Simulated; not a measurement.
The numbers below are computed, except where a source is named.
Correlation energies from several functionals, in hartree. Species: Co4+ [Ar] 3d5; Rh4+ [Kr] 4d5; He+ 1s1; K4+ [Ne] 3s2 3p3; Yb+ [Xe] 4f14 6s1. Code: a radial shooting solver on a logarithmic mesh with Libxc functionals. Model: non-relativistic Kohn-Sham, PBE, spin-polarised, spherical densities, point nucleus. Every spin shell is full or empty, so the densities are truly spherical. Functionals are evaluated on that one density, not self-consistently.

functional      Co4+     Rh4+         He+       K4+      Yb+
PW92         -2.0648  -3.9656   -0.029360   -1.2617  -7.0709
VWN5         -2.0752  -3.9840   -0.029302   -1.2682  -7.1007
PZ           -2.0524  -3.9569   -0.029483   -1.2547  -7.0740
PBE          -1.0434  -2.1588  -0.0060735  -0.57326  -4.1043
PBEsol       -1.2005  -2.4511  -0.0083435  -0.67496  -4.6075
P86          -1.1840  -2.4459   0.0024122  -0.65935  -4.6211
PW91         -1.1431  -2.3433  -0.0072057  -0.63821  -4.4114
AM05         -1.8978  -3.6891   -0.025644   -1.1451  -6.6431
TPSS         -1.0478  -2.1607           0  -0.57968  -4.1023
SCAN         -1.0330  -2.1415           0  -0.57419  -4.1686
r2SCAN       -1.0409  -2.1573           0  -0.57998  -4.1865
B95          -1.2570  -2.6372           0  -0.69787  -5.0918
Tao-Mo      -0.98648  -2.0786           0  -0.52768  -4.0067

Run times: 5 timed runs behind this needed 0.06 to 0.32 s of wall time each (median 0.15 s), on one thread (processor not recorded).
